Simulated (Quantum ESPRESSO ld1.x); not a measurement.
Values are calculated unless marked as measured or tabulated.
Species: Es2+. Configuration: [Rn] 5f11. Level of theory: scalar-relativistic Kohn-Sham, LDA (Slater exchange, VWN5 correlation), spin-polarised, spherical densities, point nucleus; open shells are filled with parallel spins first (ld1.x of Quantum ESPRESSO 7.5).

Normalised radial functions P(r) = r R(r), r in bohr:

r         5d down  6s down
0.001529   0.0001   0.1087
0.00178    0.0002   0.1166
0.002089   0.0003   0.1246
0.002451   0.0004   0.1321
0.002854   0.0006   0.1383
0.003349   0.0010   0.1434
0.003899   0.0014   0.1461
0.004575   0.0022   0.1460
0.005369   0.0033   0.1421
0.00625    0.0048   0.1338
0.007335   0.0072   0.1193
0.008608   0.0108   0.0979
0.01002    0.0158   0.0705
0.01176    0.0234   0.0341
0.0138     0.0344  -0.0096
0.01606    0.0491  -0.0562
0.01885    0.0705  -0.1075
0.02212    0.0999  -0.1559
0.02576    0.1369  -0.1929
0.03022    0.1868  -0.2140
0.03547    0.2487  -0.2080
0.04129    0.3174  -0.1706
0.04845    0.3956  -0.0955
0.05686    0.4712   0.0110
0.0662     0.5271   0.1261
0.07768    0.5502   0.2352
0.09044    0.5178   0.2958
0.1061     0.4072   0.2824
0.1245     0.2097   0.1737
0.145     -0.0468  -0.0045
0.1701    -0.3494  -0.2194
0.1997    -0.6163  -0.3805
0.2324    -0.7597  -0.4077
0.2728    -0.7248  -0.2630
0.3201    -0.4702   0.0277
0.3726    -0.0554   0.3403
0.4373     0.4688   0.5647
0.5132     0.9500   0.5616
0.5974     1.2537   0.3176
0.7011     1.3488  -0.1173
0.8227     1.2278  -0.5839
0.9578     0.9828  -0.9175
1.124      0.6821  -1.0690
1.319      0.4145  -1.0153
1.536      0.2276  -0.8331
1.802      0.1050  -0.5876
2.098      0.0434  -0.3697
2.462      0.0143  -0.1964
2.889      0.0038  -0.0886
3.363      0.0009  -0.0351
3.947      0.0001  -0.0108
4.631      0.0000  -0.0026
5.392      0.0000  -0.0005
6.327      0.0000  -0.0001
7.425      0.0000  0.0000
8.644      0.0000  0.0000
10.14      0.0000  0.0000

5d down: eigenvalue -145.12 eV, 2 radial nodes at r = 0.141, 0.379 bohr, <r> = 0.758 bohr, 90 % of the charge inside 1.10 bohr. 6s down: eigenvalue -72.367 eV, 5 radial nodes at r = 0.0133, 0.0560, 0.144, 0.316, 0.674 bohr, <r> = 1.28 bohr, 90 % of the charge inside 1.82 bohr.

The calculation behind this took 1.1 s of wall time on one thread (processor not recorded).
